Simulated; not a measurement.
Someone proposes this structure and relaxes it. CH3AlO (intended: SMILES O=[CH][AlH2]), all coordinates scaled by 1.40.

```xyz
6

O     -2.2925     0.2206    -1.4993
C     -1.4442    -0.3050    -0.1141
Al     1.2428     0.2385     0.1430
H     -2.1710    -1.0721     0.9759
H      2.3122     1.3682    -1.4629
H      2.3527    -0.4503     1.9574
```
Charge 0, spin multiplicity 1.

**Question.** Where does a relaxation with PBE/def2-TZVP, restricted as run take it?

**Answer.** After 13 energy evaluations the energy has fallen by 196.6 kcal/mol and the intended bonds are there. Against the start: Newly counted as bonds: O1–C2 (1.71 → 1.22 Å), C2–Al3 (2.75 → 2.05 Å), C2–H4 (1.52 → 1.13 Å), Al3–H5 (2.24 → 1.59 Å), Al3–H6 (2.24 → 1.60 Å). The end point (Cs): first-order saddle, 76i cm⁻¹. The lowest imaginary mode moves mainly H6, H5. The symmetry of the start probably held the run here.
Pushed off the saddle, the structure relaxes by a further 7.21 kcal/mol and now it rearranges. Newly counted as bonds: O1–Al3 (2.85 → 2.01 Å). The end point (Cs): minimum.

Final geometry:
Distances (Å): O1–C2 1.264, O1–Al3 2.008, C2–Al3 1.951, C2–H4 1.114, Al3–H5 1.587, Al3–H6 1.587; angles (°): C2–O1–Al3 69.0, O1–C2–Al3 73.8, O1–C2–H4 116.8, Al3–C2–H4 169.3, O1–Al3–C2 37.2, O1–Al3–H5 111.7, O1–Al3–H6 111.7, C2–Al3–H5 116.6, C2–Al3–H6 116.6, H5–Al3–H6 126.8.

Another start of this set ends 4.93 kcal/mol lower at this level ([CH2]1[O][AlH]1; Cs). At the first point: The multiplicity was held at 1; other spin states were not compared, and one may lie lower. Bonds are judged by distance (1.2 times the sum of covalent radii, 1.32 for bridging hydrogen, 1.5 where pieces are held stiffly; atoms across a flat four-ring of two O, N, S or halogen bridges, and doubly bridged s-block atoms, are not joined).
